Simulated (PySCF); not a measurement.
NICS in isomers of C7H9O2P.

NICS = −σ at a ghost point: NICS(0) at the centroid of the ring atoms, NICS(1) 1 Å to either side along the normal of their mean plane, zz for the tensor component along that normal. Level: GIAO PBE0/pcSseg-1 (PySCF, non-relativistic, gas phase) on the PBE0-D3(BJ)/def2-SVP geometries, one conformer each. Atom numbers follow the mapped SMILES.

Problem. Order these rings by mean NICS(1)zz, lowest (most negative) first (ppm).
A. ring C5–C6–C7–C8–C9–C10 in `[CH3:1][P@:2](=[O:3])([OH:4])[c:5]1[cH:6][cH:7][cH:8][cH:9][cH:10]1`
B. ring C6–C7–C8–O9–C10 in `[CH3:1][C@@H:2]1[CH2:3][P@@:4]1(=[O:5])[c:6]1[cH:7][cH:8][o:9][cH:10]1`
C. ring C3–C4–P6 in `[CH2:1]=[CH:2][C:3]1=[C:4]([CH3:5])[P@:6]1(=[O:7])[C:8]([CH3:9])=[O:10]`

Solution. A (-28.6), B (-25.9), C (-11.9).

```json
{"SMILES": "C[P@](=O)(O)c1ccccc1", "ring": "6-membered carbocycle; formal bonds all aromatic", "NICS(0)": "-8.7", "NICS(1)": "-11.6", "NICS(1)zz": "-28.6", "HOMA": "0.98", "rms pucker (Å)": "0.00", "ring atoms with four or more neighbours": "0"}
{"SMILES": "C[C@@H]1C[P@@]1(=O)c1ccoc1", "ring": "5-membered ring with O; formal bonds all aromatic", "NICS(0)": "-11.9", "NICS(1)": "-10.3", "NICS(1)zz": "-25.9", "HOMA": "0.41", "rms pucker (Å)": "0.00", "ring atoms with four or more neighbours": "0"}
{"SMILES": "C=CC1=C(C)[P@]1(=O)C(C)=O", "ring": "3-membered ring with P; formal bonds 1 double, 2 single", "NICS(0)": "-18.9", "NICS(1)": "-8.6", "NICS(1)zz": "-11.9", "HOMA": "–", "rms pucker (Å)": "0.00", "ring atoms with four or more neighbours": "1"}
```

NICS(0) gives another order. The isotropic NICS(1) gives the same order. HOMA uses Krygowski's 1993 parameters; it is left out where a ring has a four-coordinate atom, a triple bond, no multiple bond or a kind of bond without parameters. NICS(1) and NICS(1)zz are means over the two faces.

Time and hardware: 3 timed runs behind this (PBE0/pcSseg-1 NMR shielding; inputs of 19 atoms) needed 49 to 81 s of wall time each, on one thread of various Arm Neoverse processors. The machines were shared with other jobs, which can slow a run.
